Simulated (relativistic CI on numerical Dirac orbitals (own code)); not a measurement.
The 73-electron sequence from Ta to Pa18+

Computed by Dirac-Coulomb-Breit CI, separate exchange-only KLI orbitals for each configuration, QED by a radiative potential, unscaled Slater integrals (own radial code, finite nucleus).

Configurations in the expansion (outside the closed core [Kr] 4d10 4f14): 5s²5p⁶5d⁵, 5s²5p⁶5d⁴6s, 5s²5p⁶5d⁴5f, 5s5p⁶5d⁶, 5s²5p⁶5d³6s², 5s²5p⁶5d²5f6s², 5s²5p⁵5d⁶. Double excitations out of closed p, d and f shells are left out; levels of such configurations are missing from the list, as are those of other unlisted configurations, and high levels can miss mixing partners.

Energies above each ion's lowest level, in cm⁻¹. Levels are followed by their leading LS label, which can pass from one level to another where the coupling changes.

```csv
Ion,5s²5p⁶5d⁵ ⁶S5/2,5s²5p⁶5d⁵ ⁴G7/2,5s²5p⁶5d⁵ ⁴P1/2,5s²5p⁶5d⁵ ⁴G11/2,5s²5p⁶5d⁵ ⁴G9/2,5s²5p⁶5d⁵ ⁴D7/2,5s²5p⁶5d⁵ ⁴D3/2
Ta,,,,,,,
W+,6751.4,,,,,,
Re2+,0.0,20599.4,21012.6,21533.2,21657.2,24175.5,25735.9
Os3+,0.0,23913.3,26212.2,24917.9,25376.9,29448.8,33064.7
Ir4+,0.0,26364.5,29959.4,27607.9,28397.0,33562.6,38573.2
Pt5+,0.0,28470.3,33046.6,30011.1,31175.4,37328.0,43561.8
Au6+,0.0,30425.2,35934.9,32286.7,33870.5,41040.3,31326.1
Hg7+,0.0,32357.4,38817.9,34543.3,36580.5,44811.3,33293.2
Tl8+,0.0,34372.4,41819.6,36875.2,39386.3,48669.7,35342.8
Pb9+,0.0,36564.3,45037.1,39370.1,42363.2,52604.7,37575.1
Bi10+,0.0,39015.9,48550.9,42108.6,45581.5,56619.3,40075.0
At12+,0.0,44955.8,56706.2,48572.5,52973.5,77799.7,46134.0
Rn13+,0.0,48528.2,61421.3,52383.8,57226.9,85302.3,49775.6
Fr14+,0.0,52530.0,66582.8,56611.0,61880.3,93640.7,53852.1
Ra15+,0.0,56968.2,72193.2,61262.4,66942.7,102808.6,58369.6
Ac16+,40140.0,61843.9,78249.8,66340.4,72417.5,112802.4,63328.5
Th17+,44697.4,67157.3,84749.4,71846.4,78307.4,123624.1,68728.4
Pa18+,49762.5,72907.6,91688.5,77780.7,84614.0,135277.3,74568.1
```

In the calculation the lowest level changes from 5s²5p⁶5d³6s² ⁴F3/2 to 5s²5p⁶5d⁴6s ⁶D1/2 at W+; from 5s²5p⁶5d⁴6s ⁶D1/2 to 5s²5p⁶5d⁵ ⁶S5/2 at Re2+.

Between Z = 88 and 91 the energy of 5s²5p⁶5d⁵ ⁴G7/2 follows a local power law Z^7.4. For orientation: electrostatic splittings inside a shell grow about linearly with the screened charge, excitations that change n as its square, and fine structure as its fourth power; written in Z itself the exponents are larger, since the screened charge grows faster in proportion.

The members near neutrality are the least accurate: they can be off by several eV, miss lower levels of configurations outside the list, or start from a wrong lowest level.

Cost: 18 timed runs behind this needed 1 to 1.4 s of wall time each (median 1.1 s), on one thread of Arm Neoverse N1. The hosts were shared, so the times are rough.
